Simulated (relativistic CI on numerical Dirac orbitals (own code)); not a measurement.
**Slater and spin-orbit integrals, Ds³³⁺**

Method of calculation: Dirac-Coulomb-Breit CI, KLI orbitals optimised for each configuration, model QED, unscaled Slater integrals (own radial code, finite nucleus).

Slater integrals F^k, G^k are unscaled and averaged over j, outside the closed core [Kr] 4d10 4f14; ζ comes from projecting the Hamiltonian with its Breit term on Σ l·s of the shell.

- 5s2 5p6 5d9: ζ(5d) = 106500 cm⁻¹; <r>(5d) = 0.5556, <r^2>(5d) = 0.3474 (bohr units).
- 5s2 5p6 5d8 5f: F^2(5d,5d) = 186670, F^4(5d,5d) = 129270, ζ(5d) = 106740, F^2(5d,5f) = 177960, F^4(5d,5f) = 121920, G^1(5d,5f) = 219570, G^3(5d,5f) = 141730, G^5(5d,5f) = 103940, ζ(5f) = 19010 cm⁻¹; <r>(5d) = 0.5554, <r^2>(5d) = 0.3471, <r>(5f) = 0.5911, <r^2>(5f) = 0.3962 (bohr units).
- 5s2 5p5 5d10: ζ(5p) = 1.1209e+06 cm⁻¹; <r>(5p) = 0.5065, <r^2>(5p) = 0.2883 (bohr units).

Q: Give the Racah parameters of the d shell in 5s2 5p6 5d8 5f.

A: B = F²/49 − 5F⁴/441 = 2344 cm⁻¹ and C = 35F⁴/441 = 10259 cm⁻¹.

Averages of the first 10 configurations, taken without configuration mixing, which lowers the lowest level and can move excited configurations by several eV; other configurations of the list can lie among them:

```csv
Configuration,Parity,States,Average energy above the lowest level (eV)
5s2 5p6 5d9,even,10,14.7
5s2 5p6 5d8 5f,odd,630,229.7
5s2 5p5 5d10,odd,6,276.4
5s2 5p6 5d8 6s,even,90,255.9
5s2 5p6 5d8 5g,even,810,436.5
5s2 5p5 5d9 5f,even,840,489.6
5s 5p6 5d10,even,2,527.1
5s2 5p6 5d7 5f 6s,odd,3360,472.2
5s2 5p6 5d8 6p,odd,270,362.2
5s2 5p5 5d9 5g,odd,1080,696.8
```

The run behind this needed 4.6 s on one thread of Arm Neoverse N1. The host was shared, so the time is rough.
